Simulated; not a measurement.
The nobelium ion No78+, configuration [Ar] 3d6. All-electron calculation, scalar-relativistic Kohn-Sham, LB94 model potential, spin-polarised, spherical densities, finite nucleus; open shells are filled with parallel spins first (spin-orbit coupling, left out, can overturn this in heavy ions); Fermi nuclear charge, rms radius 5.9 fm (estimated from 0.836 A^(1/3) + 0.57 fm). Program: a radial shooting solver on a logarithmic mesh with Libxc functionals.

Normalised radial functions P(r) = r R(r), r in bohr:

| r | 3s down | 3p down |
|---|---|---|
| 0.0006788 | 0.6426 | 0.0182 |
| 0.0009349 | 0.7712 | 0.0301 |
| 0.001287 | 0.9115 | 0.0494 |
| 0.001787 | 1.0584 | 0.0820 |
| 0.002461 | 1.1875 | 0.1337 |
| 0.003389 | 1.2730 | 0.2161 |
| 0.004668 | 1.2701 | 0.3449 |
| 0.006428 | 1.1179 | 0.5391 |
| 0.008852 | 0.7494 | 0.8158 |
| 0.01219 | 0.1228 | 1.1757 |
| 0.01692 | -0.7386 | 1.5812 |
| 0.0233 | -1.5651 | 1.8704 |
| 0.03209 | -1.9309 | 1.7928 |
| 0.0442 | -1.3197 | 1.0417 |
| 0.06086 | 0.3880 | -0.4641 |
| 0.08382 | 2.3869 | -2.1984 |
| 0.1154 | 3.2469 | -3.0900 |
| 0.1602 | 2.3615 | -2.4691 |
| 0.2207 | 0.9288 | -1.1193 |
| 0.3039 | 0.1703 | -0.2501 |
| 0.4185 | 0.0114 | -0.0218 |

3s down: eigenvalue -13330.5 eV, 2 radial nodes at r = 0.0128, 0.0573 bohr, <r> = 0.122 bohr, 90 % of the charge inside 0.179 bohr. 3p down: eigenvalue -11668.5 eV, 1 radial node at r = 0.0558 bohr, <r> = 0.127 bohr, 90 % of the charge inside 0.190 bohr.

Time and hardware: the calculation behind this took 0.14 s on one thread (processor not recorded).
